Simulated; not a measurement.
`C[O][GaH][O]C` and `C[O][InH][O]C` differ in one element.

PBE0-D4/def2-TZVP geometries, multiplicity 1. Each molecule was computed in one conformer, which needn't be the lowest.

Elements past krypton have def2 core potentials. Scalar relativity is left out up to krypton.

```csv
property,`C[O][GaH][O]C`
HOMO–LUMO gap (PBE/def2-TZVPP) / eV,4.79
LUMO energy (PBE/def2-TZVPP) / eV,-1.33
HOMO–LUMO gap (ωB97M-V/def2-TZVPP) / eV,11.11
HOMO–LUMO gap (PBE0/def2-TZVPP) / eV,7.08
HOMO energy (B3LYP/def2-TZVPP) / eV,-7.40
LUMO energy (PBE0/def2-TZVPP) / eV,-0.56
```

**Question.** Give the same properties after the change, and the shifts. (Best estimate.)

**Answer.** Computed: 
```tsv
property	`C[O][InH][O]C`	shift
HOMO–LUMO gap (PBE/def2-TZVPP) / eV	3.94	-0.85
LUMO energy (PBE/def2-TZVPP) / eV	-1.87	-0.54
HOMO–LUMO gap (ωB97M-V/def2-TZVPP) / eV	9.91	-1.20
HOMO–LUMO gap (PBE0/def2-TZVPP) / eV	6.18	-0.90
HOMO energy (B3LYP/def2-TZVPP) / eV	-7.06	0.34
LUMO energy (PBE0/def2-TZVPP) / eV	-1.11	-0.55
```

With PBE0 the HOMO rises by 0.34 eV and the LUMO falls by 0.55 eV, so the gap narrows by about 0.89 eV. PBE moves the HOMO by 0.32 eV and ωB97M-V by 0.35 eV.

B3LYP here is the variant with VWN-RPA as its local correlation; programs differ in this.

Positive LUMOs are unbound, so they and the gaps depend on the basis.

Wall times of runs on species here (12 atoms): PBE0-D4/def2-TZVPP single point (2 runs), 3.5 to 3.8 s each; B97M-V/def2-TZVPP single point (2 runs), 11 to 12 s each; PBE0-D4/def2-TZVP relaxation (2 runs), 61 s to 2.6 min each; PBE0-D4/def2-TZVP vibrational analysis (2 runs), 3.3 to 3.9 min each. They ran on 4 threads of Arm Neoverse V1 or Arm Neoverse V2. The hosts were shared, so the times are rough. The program was a development build.
